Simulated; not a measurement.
Two structures of CH₂BrClF (charge -1), singlet, reached by relaxing down either side of one saddle point (PBE0-D4/def2-TZVPD). Energies are electronic, without zero-point energy. Program: an electronic-structure code. Basis: def2-TZVPPD and def2-QZVPPD. Cores are frozen in the correlated methods. Filled d shells of the heavier atoms are correlated. The def2 sets are not built for correlating such inner shells, so the correlated values are less sure here. Extrapolation: Hartree–Fock as exp(−7.88 √X), correlation as X^−2.97. First:

Br1  (-0.841, -2.018, 0.400)
C2  (-0.121, -0.297, -0.246)
F3  (-0.116, -0.316, -1.602)
Cl4  (0.958, 2.338, 1.161)
H5  (0.884, -0.195, 0.152)
H6  (-0.765, 0.489, 0.135)
(Å)

Second:

Br1  (-1.099, -2.632, 0.748)
C2  (0.167, 0.398, -0.183)
F3  (0.319, 0.734, -1.495)
Cl4  (0.725, 1.768, 0.827)
H5  (0.767, -0.475, 0.060)
H6  (-0.879, 0.207, 0.043)
(Å)

Task: Which bonds change from the first to the second?

Result: [CH₂BrF ([F][CH2][Br]) + Cl]⁻ → [CH₂ClF ([F][CH2][Cl]) + Br]⁻; bonds formed: C2–Cl4; bonds broken: Br1–C2.

Task: Give the saddle point's structure and its height above each. (To be estimated.)

Result: Computed: 11.41 kcal/mol above the first and 19.24 kcal/mol above the second (CCSD(T) at an estimated basis limit (MP2 extrapolated from triple and quadruple zeta, plus CCSD(T) − MP2 in triple zeta)).
| atom | x (Å) | y (Å) | z (Å) |
| --- | --- | --- | --- |
| Br1 | -0.9387 | -2.2618 | 0.0762 |
| C2 | -0.0011 | -0.0042 | -0.0688 |
| F3 | 0.0635 | 0.1210 | -1.3688 |
| Cl4 | 0.8884 | 2.1542 | 0.5089 |
| H5 | 0.8720 | -0.3687 | 0.4349 |
| H6 | -0.8841 | 0.3596 | 0.4177 |

The T1 diagnostic stays at or below 0.015. The start structure is not quite a true minimum (one mode of 62i cm⁻¹). The end structure is not quite a true minimum (one mode of 50i cm⁻¹).

Labels in which every atom is bracketed show which atoms are joined, not bond orders.

For scale, one of the runs: CCSD(T)/def2-TZVPPD, 219 basis functions, launched by `dft run in.yaml --threads 4 --pin off --events-out ev --progress --plain --max-ram 9574MiB`. The run took 78 s on 4 CPU threads of a Oxide Virtual Turin-like (shared host), with 3.5 GiB of host memory at its peak.
